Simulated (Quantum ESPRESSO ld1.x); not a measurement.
Input (ld1.x (Quantum ESPRESSO 7.5)):

```
 &input
    atom='Np',
    iswitch=1,
    rel=2,
    dft='PZ',
    config='[Kr] 4d10 4f8',
    rel_dist='average',
    verbosity='high',
    lsmall=.true.,
    prefix='ld1',
    max_out_wfc=37,
    file_charge='ld1.rho',
 /
```

Command: `OMP_NUM_THREADS=1 ld1.x < ld1.in > ld1.out`

It prints, in part:

```
     Program LD1 v.7.5 starts

     --------------------------- All-electron run ----------------------------

     dirac relativistic calculation

     atomic number is 93.00
     dft =PZ   lsd =0 sic =0 latt =0  beta=0.20 tr2=1.0E-14
     Exchange-correlation= PZ
                           (   1   1   0   0   0   0   0)
     mesh =2143 r(mesh) =  99.82319 a.u. xmin = -8.00 dx = 0.00800
     1 Ry =  13.60569312 eV, c = 137.03599908

     n l j   nl                  e(Ry)          e(Ha)          e(eV)
     Spin orbit split results
     1 0 0.5 1S 1( 2.00)   -8845.331593666   -4422.665796833-120346.8672345
     2 0 0.5 2S 1( 2.00)   -1747.175848362    -873.587924181 -23771.5384247
     2 1 0.5 2P 1( 2.00)   -1689.360953761    -844.680476881 -22984.9267108
     2 1 1.5 2P 1( 4.00)   -1392.372578601    -696.186289300 -18944.1940173
     3 0 0.5 3S 1( 2.00)    -522.001644698    -261.000822349  -7102.1941875
     3 1 0.5 3P 1( 2.00)    -495.894002686    -247.947001343  -6746.9816221
     3 1 1.5 3P 1( 4.00)    -426.750666443    -213.375333221  -5806.2386077
     4 0 0.5 4S 1( 2.00)    -206.121338419    -103.060669209  -2804.4236766
     4 1 0.5 4P 1( 2.00)    -194.337506768     -97.168753384  -2644.0964794
     4 1 1.5 4P 1( 4.00)    -174.518667727     -87.259333864  -2374.4474373
     3 2 1.5 3D 1( 4.00)    -385.837086583    -192.918543292  -5249.5809955
     3 2 2.5 3D 1( 6.00)    -371.858523277    -185.929261638  -5059.3929529
     4 2 1.5 4D 1( 4.00)    -155.965440502     -77.982720251  -2122.0179213
     4 2 2.5 4D 1( 6.00)    -152.145057558     -76.072528779  -2070.0389633
     4 3 2.5 4F 1( 3.43)    -128.497443041     -64.248721520  -1748.2967771
     4 3 3.5 4F 1( 4.57)    -127.397451748     -63.698725874  -1733.3306331
     Averaged results
     1 0     1S 1( 2.00)   -8845.331593666   -4422.665796833-120346.8672345
     2 0     2S 1( 2.00)   -1747.175848362    -873.587924181 -23771.5384247
     2 1     2P 1( 6.00)   -1491.368703654    -745.684351827 -20291.1049152
     3 0     3S 1( 2.00)    -522.001644698    -261.000822349  -7102.1941875
     3 1     3P 1( 6.00)    -449.798445191    -224.899222595  -6119.8196125
     4 0     4S 1( 2.00)    -206.121338419    -103.060669209  -2804.4236766
     4 1     4P 1( 6.00)    -181.124947407     -90.562473704  -2464.3304513
     3 2     3D 1(10.00)    -377.449948599    -188.724974300  -5135.4681699
     4 2     4D 1(10.00)    -153.673210736     -76.836605368  -2090.8305465
     4 3     4F 1( 8.00)    -127.868876588     -63.934438294  -1739.7446948

     final scf error:  5.1E-15 reached in  37 iterations

     Etot =  -56019.566260 Ry,  -28009.783130 Ha, -762185.027414 eV

     Ekin =   69490.300898 Ry,   34745.150449 Ha,  945463.709040 eV
     Encl = -139265.863825 Ry,  -69632.931913 Ha,-1894808.605717 eV
     Eh   =   14582.343203 Ry,    7291.171601 Ha,  198402.886629 eV
     Exc  =    -826.346535 Ry,    -413.173267 Ha,  -11243.017366 eV
```

Run on one thread of a shared host, so times are rough (Intel(R) Xeon(R) Processor @ 2.60GHz): 0.67 s of CPU time, 1.4 s wall, 37 iterations on 2143 mesh points.
